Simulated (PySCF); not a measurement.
PySCF input (HF/def2-TZVPD):

```python
from pyscf import gto, scf, dft

mol = gto.M(
    atom='''
    In    0.05733236   -0.09927199   -0.24914289
    F    -1.71727642   -0.80244287    0.47243683
    F    -0.07684334    1.93697527   -0.24160162
    F     1.48197692   -0.59405154    1.12560944
    ''',
    basis='def2-tzvpd',
    ecp='def2-tzvp',
    charge=-1,
    spin=1,
    verbose=4,
)

mf = scf.UHF(mol).density_fit(auxbasis='def2-universal-jkfit')
mf.conv_tol = 1e-9
mf.max_cycle = 100
mf.max_memory = 1500
mf.kernel()
if not mf.converged:
    mf = mf.newton()
    mf.kernel(mf.make_rdm1())
for _ in range(2):
    mo, _, stable, _ = mf.stability(return_status=True)
    if stable:
        break
    mf.kernel(mf.make_rdm1(mo, mf.mo_occ))
mf.analyze()
```

End of the output:

```
Extra cycle  E= -487.814591963614  delta_E= -8.53e-12  |g|= 1.52e-06  |ddm|= 5.04e-06
converged SCF energy = -487.814591963614  <S^2> = 0.75350956  2S+1 = 2.0035065
uhf_internal: lowest eigs of H = [0.32676793 0.32793873 0.32794827]
<class 'pyscf.df.df_jk.DFUHF'> wavefunction is stable in the internal stability analysis
**** SCF Summaries ****
Total Energy =                        -487.814591963614077
Nuclear Repulsion Energy =             186.332764749592059
One-electron Energy =                -1137.478100627252843
Two-electron Energy =                  463.330743914046650
Two-electron Coulomb Energy =          509.815508657829696
DFT Exchange-Correlation Energy =      -46.484764743783046
HOMO-LUMO gap [eV] =                     8.152358978497361
**** MO energy ****
                             alpha | beta                alpha | beta
MO #1   energy= -26.0267447029897  | -26.0234261644071  occ= 1 | 1
MO #2   energy= -26.0267447025908  | -26.0234261640249  occ= 1 | 1
MO #3   energy= -26.0267417143212  | -26.0234214484784  occ= 1 | 1
MO #4   energy= -5.210096744568    | -5.20550444017715  occ= 1 | 1
MO #5   energy= -3.46977086326943  | -3.46556313038567  occ= 1 | 1
MO #6   energy= -3.46510986191567  | -3.46556313033247  occ= 1 | 1
MO #7   energy= -3.46510986185376  | -3.46442217190908  occ= 1 | 1
MO #8   energy= -1.2968728343754   | -1.28708900581305  occ= 1 | 1
MO #9   energy= -1.29520231272308  | -1.28545919373737  occ= 1 | 1
MO #10  energy= -1.29520231222285  | -1.2854591932852   occ= 1 | 1
MO #11  energy= -0.856914932565356 | -0.852117960888074 occ= 1 | 1
MO #12  energy= -0.855238269010598 | -0.852117960867273 occ= 1 | 1
MO #13  energy= -0.855238269006229 | -0.850431025967373 occ= 1 | 1
MO #14  energy= -0.853788501859168 | -0.850431025891358 occ= 1 | 1
MO #15  energy= -0.853788501801878 | -0.850108617595328 occ= 1 | 1
MO #16  energy= -0.45909626226204  | -0.436596340650304 occ= 1 | 1
MO #17  energy= -0.405598683480933 | -0.392566226591074 occ= 1 | 1
MO #18  energy= -0.405598683124976 | -0.392566226503536 occ= 1 | 1
MO #19  energy= -0.395169958950441 | -0.384587579303563 occ= 1 | 1
MO #20  energy= -0.385221206939063 | -0.377979603166787 occ= 1 | 1
MO #21  energy= -0.385221206740884 | -0.377979602725344 occ= 1 | 1
MO #22  energy= -0.378964936733572 | -0.376524417970303 occ= 1 | 1
MO #23  energy= -0.374395453799435 | -0.363213800470776 occ= 1 | 1
MO #24  energy= -0.374395453560491 | -0.363213800131916 occ= 1 | 1
MO #25  energy= -0.150637000820065 | 0.148956668260425  occ= 1 | 0
MO #26  energy= 0.180777039422826  | 0.200883131635649  occ= 0 | 0
MO #27  energy= 0.191768909206377  | 0.200883131746146  occ= 0 | 0
MO #28  energy= 0.191768909357288  | 0.205815775565232  occ= 0 | 0
MO #29  energy= 0.202546287659407  | 0.216576141707132  occ= 0 | 0
MO #30  energy= 0.215209047997785  | 0.216576141707894  occ= 0 | 0
MO #31  energy= 0.215209048025848  | 0.225110547182057  occ= 0 | 0
MO #32  energy= 0.224259197782147  | 0.230444575444452  occ= 0 | 0
MO #33  energy= 0.229712171162674  | 0.230444575553656  occ= 0 | 0
MO #34  energy= 0.229712171275528  | 0.234764443227802  occ= 0 | 0
MO #35  energy= 0.319539008974801  | 0.322166920341283  occ= 0 | 0
MO #36  energy= 0.329274708953     | 0.339732095779951  occ= 0 | 0
MO #37  energy= 0.329274709412588  | 0.339732096232638  occ= 0 | 0
MO #38  energy= 0.373875237663994  | 0.376081946806284  occ= 0 | 0
MO #39  energy= 0.37554550513477   | 0.382502131168508  occ= 0 | 0
MO #40  energy= 0.379490925552988  | 0.382502131299041  occ= 0 | 0
MO #41  energy= 0.379490925944064  | 0.386172059949196  occ= 0 | 0
MO #42  energy= 0.38284621263792   | 0.41157392875209   occ= 0 | 0
MO #43  energy= 0.382846212869998  | 0.41157392946414   occ= 0 | 0
MO #44  energy= 0.401205260116365  | 0.412956216247211  occ= 0 | 0
MO #45  energy= 0.413919955465328  | 0.418007207244424  occ= 0 | 0
MO #46  energy= 0.41391995560413   | 0.418007207392115  occ= 0 | 0
MO #47  energy= 0.522431537574918  | 0.535794317302855  occ= 0 | 0
MO #48  energy= 0.528742675790348  | 0.549526385808248  occ= 0 | 0
MO #49  energy= 0.543168642537697  | 0.549526386143593  occ= 0 | 0
MO #50  energy= 0.543168642828186  | 0.555277498081515  occ= 0 | 0
MO #51  energy= 0.558615300903756  | 0.574348766629525  occ= 0 | 0
MO #52  energy= 0.558615300948433  | 0.57434876682538   occ= 0 | 0
MO #53  energy= 0.612364746785889  | 0.622821015769908  occ= 0 | 0
MO #54  energy= 0.641932990194206  | 0.651183107132792  occ= 0 | 0
MO #55  energy= 0.64193299110422   | 0.651183107990215  occ= 0 | 0
MO #56  energy= 0.764067696859769  | 0.774217203871636  occ= 0 | 0
MO #57  energy= 0.837177541110009  | 0.842513566982195  occ= 0 | 0
MO #58  energy= 0.837177541378721  | 0.842513567330892  occ= 0 | 0
MO #59  energy= 0.842904520180349  | 0.844195106502292  occ= 0 | 0
MO #60  energy= 0.855214795313254  | 0.865589107206827  occ= 0 | 0
MO #61  energy= 0.860020587298932  | 0.865589107586121  occ= 0 | 0
MO #62  energy= 0.860020587386647  | 0.874245249490164  occ= 0 | 0
MO #63  energy= 0.872862864872237  | 0.874245250645531  occ= 0 | 0
MO #64  energy= 0.872862866323302  | 0.875577011710666  occ= 0 | 0
MO #65  energy= 0.97939899337444   | 0.981114489880742  occ= 0 | 0
MO #66  energy= 0.979398993796378  | 0.98111449028831   occ= 0 | 0
MO #67  energy= 1.0096801137903    | 1.01299826092449   occ= 0 | 0
MO #68  energy= 1.02217105706186   | 1.0261939243331    occ= 0 | 0
MO #69  energy= 1.02217105775043   | 1.02619392496015   occ= 0 | 0
MO #70  energy= 1.02678948166381   | 1.02720100524538   occ= 0 | 0
MO #71  energy= 1.04850640679358   | 1.05646280722091   occ= 0 | 0
MO #72  energy= 1.07498445046011   | 1.08725883154011   occ= 0 | 0
MO #73  energy= 1.07498445154236   | 1.0872588326175    occ= 0 | 0
MO #74  energy= 1.1300733678168    | 1.13249164178944   occ= 0 | 0
MO #75  energy= 1.1309782242654    | 1.1376985472711    occ= 0 | 0
MO #76  energy= 1.13097822460415   | 1.1376985476517    occ= 0 | 0
MO #77  energy= 1.21737958227467   | 1.23039143943432   occ= 0 | 0
MO #78  energy= 1.27963213266257   | 1.29089562347793   occ= 0 | 0
MO #79  energy= 1.28125218014196   | 1.29443118426114   occ= 0 | 0
MO #80  energy= 1.28125218067118   | 1.29443118464961   occ= 0 | 0
MO #81  energy= 1.2920061852852    | 1.30003330748405   occ= 0 | 0
MO #82  energy= 1.29200618641892   | 1.30003330754477   occ= 0 | 0
MO #83  energy= 1.35737558076279   | 1.37163080829101   occ= 0 | 0
MO #84  energy= 1.35931491374976   | 1.38083891456696   occ= 0 | 0
MO #85  energy= 1.35931491446729   | 1.38083891517902   occ= 0 | 0
MO #86  energy= 1.45448167099718   | 1.46184994233428   occ= 0 | 0
MO #87  energy= 1.46245309445525   | 1.46428800510581   occ= 0 | 0
MO #88  energy= 1.48119437393221   | 1.48298851184832   occ= 0 | 0
MO #89  energy= 1.48119437414653   | 1.48298851205969   occ= 0 | 0
MO #90  energy= 1.55089762482129   | 1.56097856864137   occ= 0 | 0
MO #91  energy= 1.5508976254174    | 1.56097856920011   occ= 0 | 0
MO #92  energy= 1.59564634488996   | 1.60787629784928   occ= 0 | 0
MO #93  energy= 1.68164066604428   | 1.68430309679134   occ= 0 | 0
MO #94  energy= 1.68164066695847   | 1.68430309770039   occ= 0 | 0
MO #95  energy= 1.68628423553921   | 1.6932003883225    occ= 0 | 0
MO #96  energy= 1.91601759462738   | 1.91841002162114   occ= 0 | 0
MO #97  energy= 1.91601759498803   | 1.9184100219846    occ= 0 | 0
MO #98  energy= 2.68660087728513   | 2.69187259663303   occ= 0 | 0
MO #99  energy= 2.72093917346688   | 2.72511199178709   occ= 0 | 0
MO #100 energy= 2.7391627810016    | 2.74211909440575   occ= 0 | 0
MO #101 energy= 2.73916278170892   | 2.74211909512071   occ= 0 | 0
MO #102 energy= 2.75487963280206   | 2.75788368805821   occ= 0 | 0
MO #103 energy= 2.76346691705054   | 2.76722591420253   occ= 0 | 0
MO #104 energy= 2.7634669171907    | 2.76722591436147   occ= 0 | 0
[...]
```
